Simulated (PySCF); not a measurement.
**A series of derivatives of BOC(F)(F)F**

Parent skeleton `[BH2:1][O:2][C:3]([F:4])([F:5])[F:6]`; one hydrogen on atom 1 is replaced by X. Hydrogens on one atom are averaged.

Method: shielding tensors at PBE0/pcSseg-1 (GIAO), PBE0-D3(BJ)/def2-SVP structure, in PySCF 2.14 (one computed conformer, relativity neglected, rapidly exchanging positions averaged, in vacuum).

Chemical shifts δ = σref − σ; $^{11}$B vs BF3·OEt2; H2O for $^{17}$O; $^{13}$C, $^{1}$H vs TMS; $^{19}$F vs CFCl3, all at this level.

(1) Give δ (ppm) for X = propynyl, CH2SiH3, OCHF2.

(2) Which position responds most, and to which substituents?

Answers

(1) 
```
       X             SMILES    B1     O2     C3  F4/F5/F6  H(B1)
propynyl     CC#CBOC(F)(F)F  35.2  241.8  126.9     -64.8   4.83
 CH2SiH3  FC(F)(F)OBC[SiH3]  52.2  239.8  127.4     -64.1   5.30
   OCHF2   FC(F)OBOC(F)(F)F  24.8  208.2  126.6     -64.8   4.69
```

(2) O2: from 208.2 ppm with OCHF2 to 241.8 ppm with propynyl.

Unscaled 19F shifts against computed CFCl3 carry errors that often reach 10 to 50 ppm. Experimental scales use liquid or dissolved standards, which lie at an offset from isolated H2O (liquid H2O: subtract about 36 ppm).

Cost: 3 timed runs behind this (PBE0/pcSseg-1 NMR shielding; inputs of 12 to 14 atoms) took 21 to 58 s of wall time each, on one thread of various Arm Neoverse and Intel Xeon processors. The hosts were shared with other jobs.
